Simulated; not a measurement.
Reaction (ligand exchange at the Si–C bond): `C[Si](C)(N)Cl` + CH₃OH → `CO[Si](C)(N)Cl` + CH₄

Program: an electronic-structure code. Geometries: PBE0-D4/def2-TZVP. ΔE: electronic, gas phase. CCSD(T)/CBS is the MP2 limit (def2-TZVPP, def2-QZVPP) plus CCSD(T) − MP2 in def2-TZVPP, frozen cores. This one scheme is used for every species. DFT in def2-TZVPP. One conformer a species, not always the lowest.

CCSD(T)/CBS gives -27.1 kcal/mol.

Task: Another level gave -24.3 kcal/mol. Which?
A. PBE/def2-TZVPP
B. CCSD/def2-TZVPP
C. PBE0-D4/def2-TZVPP
D. HF/def2-TZVPP

Result: A. PBE -24.3, CCSD/def2-TZVPP -27.5, HF/def2-TZVPP -29.7, PBE0-D4 -25.5 kcal/mol.

Largest T1 diagnostic among the species: 0.010.

In def2-TZVPP, CCSD(T) changes the Hartree–Fock value by +2.4 kcal/mol (the triples alone add +0.2 kcal/mol) and MP2 changes it by +2.0 kcal/mol. From PBE to PBE0 (25 % exact exchange), in def2-TZVPP and without D4, ΔE moves by −0.7 kcal/mol. The D4 term adds −0.8 kcal/mol with B3LYP and −0.5 kcal/mol with PBE0; it sums over pairs of atoms, weighted by their polarisabilities, and B3LYP, whose exchange is more repulsive, gets the larger term.

B3LYP here is the variant with VWN-RPA as its local correlation; programs differ in this.

CCSD(T)/CBS has its own doubt, a few kJ/mol and more with outer-core shells, so smaller differences from it don't rank the levels.

Wall times of runs on species here (5 to 14 atoms): PBE0-D4/def2-TZVPP single point (4 runs), 0.25 to 4.5 s each on 2 to 4 threads, plus one NVIDIA H100 GPU for one of the runs; CCSD(T)/def2-QZVPP single point (2 runs), 4.8 to 87 s each on 2 threads. They ran on AMD EPYC 7R13 or Arm Neoverse V1 (where recorded). Some hosts and some GPUs were shared, and the program was a development build.
